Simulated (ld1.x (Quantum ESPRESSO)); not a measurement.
## How hard is this Zr TM potential?

| Item | Value |
| --- | --- |
| Element | Zr (Z = 40) |
| Generator | ld1.x (Quantum ESPRESSO) 7.5 |
| Type | norm-conserving Troullier–Martins (Kleinman–Bylander form) |
| Functional | LDA (PZ) |
| Relativity | fully relativistic |
| Frozen core | [Ar] 3d10 4s2 |
| Valence charge | 10 |
| Reference configuration | 4p6 4d2 5s2 5p0 |
| Partial waves | 5s (bound): rc 3.35 bohr; 4d (bound): rc 2.60 bohr; 4f channel at -0.1 Ry: rc 3.50 bohr; 4p (bound): rc 1.75 bohr |
| Local potential | the p channel |
| Core correction | none |

Open shells are filled in proportion to 2j + 1 (rel_dist='average').

The pseudo-atom Hamiltonian at the reference potential is diagonalised in spherical Bessel functions j_l(qr) that vanish at 20 bohr, with q² up to the cutoff. All-electron valence levels (Ry): 5s -0.3377, 4d3/2 -0.2804, 4d5/2 -0.2709, 4p1/2 -2.4783, 5p1/2 -0.1193, 4p3/2 -2.3456, 5p3/2 -0.1115.

Problem. How do the lowest levels (Ry) of each channel move with the cutoff, and are there ghosts?

Solution.

| cutoff (Ry) | s #1 | s #2 | d3/2 #1 | d5/2 #1 | d5/2 #2 | f5/2 #1 | f5/2 #2 | f7/2 #1 | f7/2 #2 | p1/2 #1 | p1/2 #2 | p3/2 #1 | p3/2 #2 | Σ f·Δε (mRy) |
| --- | --- | --- | --- | --- | --- | --- | --- | --- | --- | --- | --- | --- | --- | --- |
| 8 | -1.5998 | -0.3365 | -0.1066 | -0.1050 | 0.0605 | 0.1033 | 0.2151 | 0.1033 | 0.2151 | -2.0838 | -0.0886 | -2.0838 | -0.0886 | 2170.1 |
| 12 | -1.9161 | -0.3376 | -0.2006 | -0.1956 | 0.0545 | 0.1033 | 0.2150 | 0.1033 | 0.2150 | -2.3253 | -0.1085 | -2.3253 | -0.1085 | 534.9 |
| 18 | -1.9510 | -0.3377 | -0.2671 | -0.2586 | 0.0518 | 0.1033 | 0.2150 | 0.1033 | 0.2150 | -2.3817 | -0.1157 | -2.3817 | -0.1157 | 67.6 |
| 25 | -1.9527 | -0.3377 | -0.2792 | -0.2698 | 0.0513 | 0.1033 | 0.2150 | 0.1033 | 0.2150 | -2.3831 | -0.1162 | -2.3831 | -0.1162 | 36.0 |
| 30 | -1.9554 | -0.3377 | -0.2803 | -0.2708 | 0.0513 | 0.1033 | 0.2150 | 0.1033 | 0.2150 | -2.3853 | -0.1162 | -2.3853 | -0.1162 | 20.7 |
| 40 | -1.9583 | -0.3377 | -0.2804 | -0.2709 | 0.0513 | 0.1033 | 0.2150 | 0.1033 | 0.2150 | -2.3882 | -0.1164 | -2.3882 | -0.1164 | 3.5 |
| 50 | -1.9585 | -0.3377 | -0.2804 | -0.2709 | 0.0513 | 0.1033 | 0.2150 | 0.1033 | 0.2150 | -2.3886 | -0.1164 | -2.3886 | -0.1164 | 1.0 |
| 60 | -1.9586 | -0.3377 | -0.2804 | -0.2709 | 0.0513 | 0.1033 | 0.2150 | 0.1033 | 0.2150 | -2.3886 | -0.1164 | -2.3886 | -0.1164 | 0.8 |
| 400 | -1.9587 | -0.3377 | -0.2804 | -0.2709 | 0.0513 | 0.1033 | 0.2150 | 0.1033 | 0.2150 | -2.3887 | -0.1164 | -2.3887 | -0.1164 | 0.0 |

Result: ghost state, extra bound levels that the all-electron valence spectrum of the same l lacks: s at -26.6 eV (a true bound ghost makes a file unfit for plane-wave use); 10 mRy is reached at 35 Ry and 1 mRy at 50 Ry.

Note: ghost state, extra bound levels that the all-electron valence spectrum of the same l lacks: s at -26.6 eV. A true bound ghost makes a file unfit for plane-wave use. The potential misses its own reference levels by up to 1.2 eV, so it is not fit for use. 1 of 7 tests not solved or not reliable.

Timing: the run behind this took 3.6 s of wall time on one thread (processor not recorded).
